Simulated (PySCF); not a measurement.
Constitutional and geometric isomers with formula C2H6OSi. Gas-phase values, no solvent. One relaxed conformer stands for each flexible species; it need not be the lowest. Strings in code marks are SMILES.

The LUMO from two functionals at the same geometries (B3LYP-D3(BJ)/def2-TZVP), both in PySCF: PBE-D3(BJ)/def2-TZVP and B3LYP-D3(BJ)/def2-TZVP. B3LYP has the VWN-RPA correlation part, as in Gaussian. 

```json
[
 {"species": "`[SiH](=C/C)/O` (C–Si–O–H torsion 0°)", "PBE-D3(BJ)/def2-TZVP (eV)": "-0.98"},
 {"species": "`C[Si](C)=O`", "PBE-D3(BJ)/def2-TZVP (eV)": "-1.75"},
 {"species": "`O[C@@H]1C[SiH2]1` (H–O–C–Si torsion 142°)", "PBE-D3(BJ)/def2-TZVP (eV)": "-0.63"},
 {"species": "`CC(O)=[SiH2]` (Si–C–O–H torsion 17°)", "PBE-D3(BJ)/def2-TZVP (eV)": "-2.18"},
 {"species": "`C=[Si](C)O` (C–Si–O–H torsion 0°)", "PBE-D3(BJ)/def2-TZVP (eV)": "-0.59"},
 {"species": "`O=CC[SiH3]` (O–C–C–Si torsion 97°)", "PBE-D3(BJ)/def2-TZVP (eV)": "-2.00"}
]
```

**Question.** What does B3LYP-D3(BJ)/def2-TZVP give for each?

**Answer.** 
- `[SiH](=C/C)/O` (C–Si–O–H torsion 0°): -0.34
- `C[Si](C)=O`: -1.08
- `O[C@@H]1C[SiH2]1` (H–O–C–Si torsion 142°): -0.05
- `CC(O)=[SiH2]` (Si–C–O–H torsion 17°): -1.61
- `C=[Si](C)O` (C–Si–O–H torsion 0°): -0.05
- `O=CC[SiH3]` (O–C–C–Si torsion 97°): -1.13
Over these rows, drawn at random from the members with no instability flagged (it was tested for open shells, ions and some series alone), PBE minus B3LYP-D3(BJ): mean -0.64 eV, from -0.87 eV to -0.55 eV.
